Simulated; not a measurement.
Kinetic energies: the exact non-interacting value of the Kohn-Sham orbitals and orbital-free approximations, as 100 (|E| - |E exact|)/|E exact|, negative where the magnitude is too small. Species: Al2+ [Ne] 3s1; K [Ar] 4s1; Lr2+ [Rn] 5f14 7s1. Method: non-relativistic Kohn-Sham, PBE, spin-polarised, spherical densities, point nucleus; computed with a radial shooting solver on a logarithmic mesh with Libxc functionals. Every spin shell is full or empty, so the densities are truly spherical. Functionals are evaluated on that one density, not self-consistently.

| functional | Al2+ | K | Lr2+ |
|---|---|---|---|
| exact (hartree) | 240.969 | 599.071 | 33556.3 |
| Thomas-Fermi | -7.71 | -6.99 | -4.24 |
| TF + vW/5 | +5.29 | +4.52 | +2.26 |
| APBEK | +0.28 | +0.25 | +0.06 |
| revAPBEK | +0.69 | +0.57 | +0.18 |
| Thakkar | +0.01 | -0.14 | -0.84 |
| LKT | +33.43 | +28.51 | +14.48 |
| DePristo-Kress | +0.04 | +0.06 | -0.19 |
| Ernzerhof | +0.29 | -0.05 | -0.45 |

Timing: 3 timed runs behind this took 0.11 to 0.4 s of wall time each, on one thread (processor not recorded).
